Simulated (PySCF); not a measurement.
**Telling isomers of C5H9ClOSi apart by NMR**

[PySCF: geometry from GFN2-xTB; σ from GIAO-PBE0/pcSseg-1; no solvent; a single conformation; non-relativistic; one averaged value for each set of equivalent atoms]

Shifts are taken against calculated references (same method and geometry level): TMS for 1H (31.72 ppm) and 13C (186.93 ppm). Where no couplings were computed, multiplicities follow the n + 1 count of equivalent neighbours, and m marks all less simple cases (inequivalent or close neighbours, rings, F or P nearby). Shifts are as computed. Against solution values, carbons near 30 ppm lie about +3 ppm off and those near 130 ppm about +5 ppm; carbons on Cl a further +6 ppm. Of 1309 compounds with measured shifts, 239 miss one by over three times the rms of a fit or turn the order of signals round; such compounds aren't used in these exercises. Carbons bonded to Cl come out too deshielded.

(1) Tabulate the signals of `O=C(/C=C/Cl)CC[SiH3]`, `C/C=C(\C=O)C[SiH2]Cl`, `C#C[Si@@H](Cl)[C@@H](C)OC`, `[SiH3]O/C(Cl)=C\C1CC1` and their relative energies.

(2) What is the quickest way to tell C#C[Si@@H](Cl)[C@@H](C)OC from [SiH3]O/C(Cl)=C\C1CC1?

(3) What is the quickest way to tell O=C(/C=C/Cl)CC[SiH3] from C#C[Si@@H](Cl)[C@@H](C)OC?

(4) What is the quickest way to tell O=C(/C=C/Cl)CC[SiH3] from [SiH3]O/C(Cl)=C\C1CC1?

Results:

(1) 
| SMILES | carbon types | δC | δH | E rel. (kcal/mol) |
| --- | --- | --- | --- | --- |
| O=C(/C=C/Cl)CC[SiH3] | 1×C 2×CH 2×CH2 | 200.5, 153.9, 136.0, 44.5, 5.2 | 7.77 (d, 1H), 6.52 (d, 1H), 3.92 (t, 3H), 2.71 (t, 2H), 0.91 (m, 2H) | 35.4 |
| C/C=C(\C=O)C[SiH2]Cl | 1×C 2×CH 1×CH2 1×CH3 | 193.2, 154.8, 140.2, 26.6, 15.7 | 10.44 (s, 1H), 6.89 (q, 1H), 5.14 (t, 2H), 2.38 (d, 3H), 1.85 (t, 2H) | 0.0 |
| C#C[Si@@H](Cl)[C@@H](C)OC | 1×C 2×CH 2×CH3 | 105.4, 87.7, 77.9, 59.7, 16.7 | 5.14 (m, 1H), 3.50 (s, 3H), 3.25 (m, 1H), 2.13 (d, 1H), 1.45 (d, 3H) | 36.5 |
| [SiH3]O/C(Cl)=C\C1CC1 | 1×C 2×CH 2×CH2 | 145.0, 117.4, 12.9, 8.7 | 4.98 (s, 3H), 4.17 (d, 1H), 1.76 (m, 1H), 0.74 (m, 2H), 0.21 (m, 2H) | 36.8 |

Energies are electronic energies at PBE0/pcSseg-1 on these geometries, without zero-point or thermal terms, each for the one conformer computed, which needn't be the lowest.

(2) Count the carbon signals: 5 against 4. The first has a methyl carbon bonded to O (CH3) at 59.7 ppm, the second a three-membered-ring carbon (CH) at 12.9 ppm. Their most deshielded carbons lie at 105.4 and 145.0 ppm.

(3) Both give the same number of carbon signals, but DEPT or the intensities differ. The first has a ketone carbonyl carbon (C) at 200.5 ppm, the second an alkyne carbon (C) at 87.7 ppm. Their most deshielded carbons lie at 200.5 and 105.4 ppm. In the proton spectra the most deshielded non-exchanging signals are 7.77 (d, 1H) and 5.14 (m, 1H).

(4) Count the carbon signals: 5 against 4. The first has a ketone carbonyl carbon (C) at 200.5 ppm, the second a three-membered-ring carbon (CH) at 12.9 ppm. Their most deshielded carbons lie at 200.5 and 145.0 ppm. In the proton spectra the most deshielded non-exchanging signals are 7.77 (d, 1H) and 4.98 (s, 3H).

Run times: 4 timed runs behind this (PBE0/pcSseg-1 NMR shielding; inputs of 17 atoms) took 33 to 76 s of wall time each, on one thread of various Arm Neoverse processors. The hosts were shared with other jobs, which can slow a run.
